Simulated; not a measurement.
**Which is lower?**

The two ends of one reaction step of CH7ClOSi, closed shell (PBE0-D4/def2-TZVP).

A:

```
11
angstrom
Si 0.5577 -0.2758 -0.4761
Cl 2.7808 -2.5347 1.7509
O -0.7401 0.4948 -1.1114
C -1.5738 1.3438 -0.3556
H 1.1920 -1.0366 -1.5733
H 1.5116 0.6837 0.1424
H 1.5704 -2.1802 1.5090
H 0.1202 -1.2216 0.6013
H -1.0061 2.1644 0.0980
H -2.0894 0.7931 0.4394
H -2.3233 1.7690 -1.0245
```

B:

```json
{"atom": "Si1", "x (Å)": "1.5052", "y (Å)": "-0.0614", "z (Å)": "-0.5988"}
{"atom": "Cl2", "x (Å)": "2.7844", "y (Å)": "0.7232", "z (Å)": "0.8072"}
{"atom": "O3", "x (Å)": "-0.0109", "y (Å)": "-0.1596", "z (Å)": "-0.0165"}
{"atom": "C4", "x (Å)": "-0.7849", "y (Å)": "0.9529", "z (Å)": "0.3840"}
{"atom": "H5", "x (Å)": "1.9290", "y (Å)": "-1.4387", "z (Å)": "-0.9095"}
{"atom": "H6", "x (Å)": "1.5710", "y (Å)": "0.8488", "z (Å)": "-1.7669"}
{"atom": "H7", "x (Å)": "-1.6917", "y (Å)": "-2.0835", "z (Å)": "0.2565"}
{"atom": "H8", "x (Å)": "-2.3008", "y (Å)": "-2.5024", "z (Å)": "0.3673"}
{"atom": "H9", "x (Å)": "-0.8227", "y (Å)": "1.7163", "z (Å)": "-0.4006"}
{"atom": "H10", "x (Å)": "-0.3799", "y (Å)": "1.4011", "z (Å)": "1.2957"}
{"atom": "H11", "x (Å)": "-1.7987", "y (Å)": "0.6033", "z (Å)": "0.5819"}
```

Basis: def2-TZVPP; cores frozen in the correlated methods. B3LYP uses VWN-RPA correlation.

Problem. Which structure is lower at CCSD(T), and by how much? (Judge from chemistry; the value comes from the calculation.)

Solution. The calculation gives: B, by 86.7 kJ/mol (electronic energy, against the other). By their contacts, A is a complex of CH₆OSi ([CH3][O][SiH3]) + HCl and B is a complex of CH₅ClOSi ([CH3][O][SiH2][Cl]) + H₂.

All methods give the same order:

```json
{"method": "SPW92", "E(B) − E(A) (kJ/mol)": "-83.6"}
{"method": "PBE-D4", "E(B) − E(A) (kJ/mol)": "-89.3"}
{"method": "BLYP-D4", "E(B) − E(A) (kJ/mol)": "-89.8"}
{"method": "r2SCAN-D4", "E(B) − E(A) (kJ/mol)": "-95.2"}
{"method": "B97M-V", "E(B) − E(A) (kJ/mol)": "-89.5"}
{"method": "PBE0-D4", "E(B) − E(A) (kJ/mol)": "-89.4"}
{"method": "B3LYP-D4", "E(B) − E(A) (kJ/mol)": "-89.4"}
{"method": "r2SCAN0-D4", "E(B) − E(A) (kJ/mol)": "-94.0"}
{"method": "BHLYP-D4", "E(B) − E(A) (kJ/mol)": "-89.8"}
{"method": "CAM-B3LYP-D4", "E(B) − E(A) (kJ/mol)": "-87.0"}
{"method": "wB97X-V", "E(B) − E(A) (kJ/mol)": "-90.2"}
{"method": "wB97M-V", "E(B) − E(A) (kJ/mol)": "-92.7"}
{"method": "B2PLYP", "E(B) − E(A) (kJ/mol)": "-89.1"}
{"method": "PBE-QIDH", "E(B) − E(A) (kJ/mol)": "-91.6"}
{"method": "RPA on PBE", "E(B) − E(A) (kJ/mol)": "-82.3"}
{"method": "HF", "E(B) − E(A) (kJ/mol)": "-83.5"}
{"method": "MP2", "E(B) − E(A) (kJ/mol)": "-95.9"}
{"method": "CCSD", "E(B) − E(A) (kJ/mol)": "-84.1"}
{"method": "CCSD(T)", "E(B) − E(A) (kJ/mol)": "-86.7"}
```

No T1 diagnostic of these runs exceeds 0.011.

Labels in which every atom is bracketed show which atoms are joined, not bond orders.

For scale, one of the runs: CCSD(T)/def2-TZVPP, 244 basis functions, launched by `dft run in.yaml --threads 4 --pin off --events-out ev --progress --plain --max-ram 9574MiB`. The run took 2 min on 4 CPU threads of an AMD EPYC 7R43 (shared host), with 4.7 GiB of host memory at its peak.
